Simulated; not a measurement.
Species: CH2N (charge 0, doublet). 
Structure (B3LYP-D3(BJ)/def2-TZVP minimum search):
```xyz
4

C     -0.0120     0.0143    -0.5005
N      0.0177    -0.0210     0.7362
H      0.8654     0.3150    -1.0886
H     -0.9171    -0.2537    -1.0620
```
Charge 0, spin multiplicity 2.

Parts of the frozen-core correlation energy in cc-pVDZ (hartree). Frozen orbitals: 2; correlated occupied orbitals by spin: 6 and 5; virtual: 30 and 31.

The UHF reference is spin-contaminated (<S^2> 0.18 over the pure value in the largest basis). 

```csv
term,value
reference (HF),-93.44034
MP2 opposite-spin,-0.18618
MP2 same-spin,-0.06044
CCSD correlation,-0.28329
(T),-0.00910
CCSDT minus CCSD(T),-0.00118
CCSDT(Q) minus CCSD(T),-0.00192
T1 diagnostic,0.043
largest doubles amplitude,0.134
<S^2> of the reference,0.935
```
